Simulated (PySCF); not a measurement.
Isomers of C5H16BNOSi, from PBE0-D3(BJ)/def2-SVP geometry optimisation, gas phase in PySCF 2.14.0. One conformer each, no zero-point energy, no frequencies.

Problem. Which is lower in electronic energy at this level?
A. `[CH3:1][N:2]([CH3:3])[BH:4][O:5][Si:6]([CH3:7])([CH3:8])[CH3:9]` with N2–B4–O5–Si6 180°: A = 2322, B = 634.2, C = 597.0 MHz, dipole 0.17 D
B. `[CH3:1][N+:2]1([CH3:3])[BH2-:4][CH2:5][CH2:6][C@H:7]1[O:8][SiH3:9]` with C6–C7–O8–Si9 -64°, C1–N2–B4–C5 79°, N2–B4–C5–C6 19°, B4–C5–C6–C7 7°, C5–C6–C7–O8 -157°: A = 2127, B = 976.7, C = 798.9 MHz, dipole 3.88 D

Solution. A. That is `CN(C)BO[Si](C)(C)C`, 83.7 kcal/mol below the other.

```
                        SMILES                                                       mapped SMILES      E (Eh)  relative (kcal/mol)  relative (kJ/mol)  dipole (D)
            CN(C)BO[Si](C)(C)C     [CH3:1][N:2]([CH3:3])[BH:4][O:5][Si:6]([CH3:7])([CH3:8])[CH3:9]  -643.76871                  0.0                0.0        0.17
C[N+]1(C)[BH2-]CC[C@H]1O[SiH3]  [CH3:1][N+:2]1([CH3:3])[BH2-:4][CH2:5][CH2:6][C@H:7]1[O:8][SiH3:9]  -643.63539                 83.7              350.0        3.88
```

As drawn, the lower has an Si–C bond and a B–O bond, which the higher lacks.

Cost: of two timed runs behind this (PBE0-D3(BJ)/def2-SVP geometry optimisation; inputs of 25 atoms), the shorter took 3.7 min of wall time and the longer 10 min, on one thread of Arm Neoverse N1 or Arm Neoverse V2. The hosts were shared with other jobs.
